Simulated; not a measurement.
Basis sets compared for Er(SMe)3 (C₃H₉ErS₃). Charge 0, multiplicity 4. Geometry PBE-D4/def2-SVP. The program on 4 threads of Intel Xeon 6975P-C on a shared host; times are rough, and most runs start from earlier orbitals.

```xyz
16

Er    0.746    0.563    0.896
S    -1.267    2.086    1.262
C    -2.064    0.632    0.465
H    -1.351   -0.128    0.024
H    -2.668    0.953   -0.407
H    -2.716    0.092    1.180
S     1.330   -1.058    2.761
C     1.243   -2.304    1.410
H     0.966   -1.881    0.403
H     0.479   -3.070    1.648
H     2.223   -2.800    1.268
S     1.309   -0.043   -1.536
C     0.562    1.499   -2.224
H     0.083    2.138   -1.448
H    -0.218    1.228   -2.963
H     1.343    2.093   -2.738
```

In the def2 sets Er takes a core potential; there is no spin–orbit coupling. With an open 4f shell the SCF may have ended on a state above the lowest.

```json
{"level": "PBE-D4/def2-SVP", "functions": "221", "energy (Eh)": "-2328.8972", "HOMO (eV)": "-5.39", "LUMO (eV)": "-4.80", "wall time": "24 s"}
{"level": "PBE0-D4/def2-SVP", "functions": "221", "energy (Eh)": "-2328.7658", "HOMO (eV)": "-6.55", "LUMO (eV)": "-2.45", "wall time": "77 s"}
```

(1) Estimate the rows for PBE-D4/def2-TZVP, PBE0-D4/def2-TZVP (with forces).

Results:

(1) 
```tsv
level	functions	energy (Eh)	HOMO (eV)	LUMO (eV)	wall time
PBE-D4/def2-TZVP	353	-2329.4794	-5.48	-4.88	44 s
PBE0-D4/def2-TZVP (with forces)	353	-2329.3364	-6.59	-2.42	5.8 min
```
